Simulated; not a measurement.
Reactions of `[SiH3]N[CH2][GeH3]`.

Program: an electronic-structure code. Geometries: PBE0-D4/def2-TZVP. ΔE: electronic, gas phase. CCSD(T)/CBS is the MP2 limit (def2-TZVPP, def2-QZVPP) plus CCSD(T) − MP2 in def2-TZVPP, frozen cores. This one scheme is used for every species. Functionals use def2-TZVPP. Elements past krypton have def2 core potentials. For As, Br, Ge, In, Mg outer-core shells are correlated without core-valence functions, which leaves a few kJ/mol of doubt a bond. Scalar relativity is left out up to krypton. One conformer a species, not always the lowest.

```tsv
reaction	ωB97X-V (eV)	B2PLYP (eV)	MP2/CBS(def2) (eV)	CCSD(T)/CBS(def2) (eV)
`[SiH3]N[CH2][GeH3]` + `C[Si](O)(O)Br` → `C[Si](O)(Br)O[SiH3]` + `N[CH2][GeH3]`	-0.61	-0.62	-0.62	-0.63
`[SiH3]N[CH2][GeH3]` + `O[SiH](O)F` → `O[SiH](F)[O][GeH3]` + `CN[SiH3]`	-0.68	-0.68	-0.60	-0.61
`[SiH3]N[CH2][GeH3]` + `CC1=CC1` → `[GeH3][C]1=CC1` + `CCN[SiH3]`	-0.16	-0.17	-0.18	-0.18
`[SiH3]N[CH2][GeH3]` + `NBCF` → `N[B]([GeH3])CF` + `CN[SiH3]`	-0.06	-0.04	-0.02	-0.06
`[SiH3]N[CH2][GeH3]` + `S[SiH2][GeH3]` → `[GeH3][SiH2][GeH3]` + `[SiH3]NCS`	0.53	0.55	0.63	0.56
`[SiH3]N[CH2][GeH3]` + `C[O][Mg][O][SiH3]` → `[SiH3][O][Mg][O][SiH3]` + `CN[CH2][GeH3]`	-1.09	-1.11	-1.19	-1.17
`[SiH3]N[CH2][GeH3]` + `C[AsH]C` → `C[As](C)[SiH3]` + `N[CH2][GeH3]`	0.20	0.23	0.18	0.18
`[SiH3]N[CH2][GeH3]` + `NBF` → `NB(F)[SiH3]` + `N[CH2][GeH3]`	0.66	0.72	0.80	0.70
`[SiH3]N[CH2][GeH3]` + `O=CO` → `O=C[O][GeH3]` + `CN[SiH3]`	-0.61	-0.62	-0.56	-0.56
`[SiH3]N[CH2][GeH3]` + `C[O][In]([NH2])[SH]` → `[NH2][In]([SH])[O][SiH3]` + `CN[CH2][GeH3]`	-0.99	-1.00	-1.06	-1.03
```

Largest T1 diagnostic: 0.016, for `O=CO`.

Wall-clock times of runs on species here (5 to 13 atoms): PBE0-D4/def2-TZVPP single point (26 runs), 0.45 to 15 s each on 2 to 4 threads, plus one NVIDIA H100 GPU for one of the runs; CCSD(T)/def2-QZVPP single point (3 runs), 5.5 s to 8 min each on 2 threads, plus one NVIDIA H100 GPU for one of the runs. They ran on various AMD EPYC, Arm Neoverse and Intel Xeon processors (where recorded). Some hosts and some GPUs were shared with other jobs. The program was a development build.
